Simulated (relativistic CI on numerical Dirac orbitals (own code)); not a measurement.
# Electric-dipole transitions in Mt10+

Computed by Dirac-Coulomb-Breit CI, orbitals from a KLI potential per configuration, model QED, unscaled Slater integrals (own radial code, finite nucleus).

Configuration list (outside the closed core [Xe] 4f14 5d10): 5f13 6s2 6p6, 5f14 6s2 6p5, 5f13 6s2 6p5 6d, 5f14 6s 6p6, 5f13 6s2 6p5 6f, 5f12 6s2 6p6 6d, 5f13 6s 6p6 6d, 5f13 6s2 6p5 7s, 5f12 6s2 6p6 5g, 5f12 6s2 6p6 7s. Double excitations out of closed p, d and f shells are left out; levels of such configurations are missing from the list, as are those of other unlisted configurations, and high levels can miss mixing partners.

```tsv
λ vac (nm)	Lower	Upper	A (s⁻¹)	E lower (cm⁻¹)	E upper (cm⁻¹)
15.400	5f14 6s2 6p5 2P°_3/2 [1]	5f14 6s 6p6 2S_1/2 [120]	3.85e+11	0	649369
17.251	5f13 6s2 6p6 2F°_7/2 [2]	5f12 6s2 6p6 6d 2D_5/2 [164]	1.39e+11	106286	685968
17.281	5f13 6s2 6p6 2F°_5/2 [3]	5f12 6s2 6p6 6d 2D_3/2 [195]	1.60e+11	145562	724235
17.341	5f13 6s2 6p6 2F°_7/2 [2]	5f13 6s2 6p5 7s 2G_7/2 [160]	4.54e+10	106286	682967
17.376	5f13 6s2 6p6 2F°_7/2 [2]	5f12 6s2 6p6 6d 4F_7/2 [157]	3.25e+10	106286	681786
17.431	5f13 6s2 6p6 2F°_7/2 [2]	5f12 6s2 6p6 6d 2G_9/2 [151]	4.90e+10	106286	679990
17.439	5f13 6s2 6p6 2F°_5/2 [3]	5f12 6s2 6p6 6d 2G_7/2 [192]	9.03e+10	145562	718981
17.502	5f13 6s2 6p6 2F°_5/2 [3]	5f12 6s2 6p6 6d 2F_5/2 [190]	2.47e+11	145562	716914
17.524	5f13 6s2 6p6 2F°_7/2 [2]	5f12 6s2 6p6 6d 2G_9/2 [146]	9.55e+10	106286	676943
17.607	5f13 6s2 6p6 2F°_7/2 [2]	5f12 6s2 6p6 6d 2F_7/2 [142]	1.98e+11	106286	674232
17.651	5f13 6s2 6p6 2F°_5/2 [3]	5f12 6s2 6p6 6d 2G_7/2 [183]	8.62e+10	145562	712111
17.724	5f13 6s2 6p6 2F°_7/2 [2]	5f12 6s2 6p6 6d 4G_9/2 [138]	2.30e+10	106286	670494
17.901	5f14 6s2 6p5 2P°_3/2 [1]	5f13 6s2 6p5 6d 2D_5/2 [69]	5.57e+10	0	558615
18.428	5f13 6s2 6p6 2F°_5/2 [3]	5f12 6s2 6p6 6d 2G_7/2 [169]	2.98e+10	145562	688217
18.669	5f14 6s2 6p5 2P°_3/2 [1]	5f13 6s2 6p5 6d 2P_3/2 [56]	7.40e+10	0	535650
18.822	5f13 6s2 6p6 2F°_7/2 [2]	5f13 6s2 6p5 7s 2G_9/2 [102]	3.21e+10	106286	637585
18.884	5f14 6s2 6p5 2P°_3/2 [1]	5f13 6s2 6p5 6d 2D_5/2 [49]	2.54e+10	0	529558
18.940	5f13 6s2 6p6 2F°_7/2 [2]	5f13 6s2 6p5 7s 2F_7/2 [98]	2.65e+10	106286	634263
22.108	5f13 6s2 6p6 2F°_7/2 [2]	5f13 6s2 6p5 6d 2D_5/2 [69]	9.42e+10	106286	558615
22.267	5f13 6s2 6p6 2F°_5/2 [3]	5f13 6s2 6p5 6d 2D_3/2 [77]	1.08e+11	145562	594656
```

Terms are leading LS components. Brackets give the number of a level in order of energy, since labels repeat. The list gives strong lines, with weight on those to low levels, without lines whose two gauges differ by over a factor of 2.5, among the lowest 200 of 615 levels, so that lines to higher ones, which can be the strongest, are missing. Levels whose partners in the same complex of configurations lie outside the list can be far off, and so can their lines. Rates are taken at the computed energies, electric ones in the length gauge.

At this charge transitions that keep the count of f electrons are usually good to a few per cent. Levels and lines within the n = 5 or 6 shells can be off by up to 10 % or somewhat more, and those that change n by about 2 %, since core polarisation is missing. Levels that differ in their count of f electrons can be misplaced by several ten thousand cm⁻¹, since the correlation energy of f electrons is missing or only estimated; rates across such gaps can be off by orders of magnitude. The computed lowest level isn't the tabulated ground level, which NIST ASD gives as 5f13 2F°7/2; for such ions that label comes from theory and may be the wrong one.

LS names give the leading component of a level, which can be under half, so a name can repeat, a term be missing and a line seem to break the LS rules.

Time and hardware: the calculation behind this took 0.98 s of wall time on one thread of Intel Xeon 6975P-C (Granite Rapids). The host was shared with other jobs, which can slow a run.
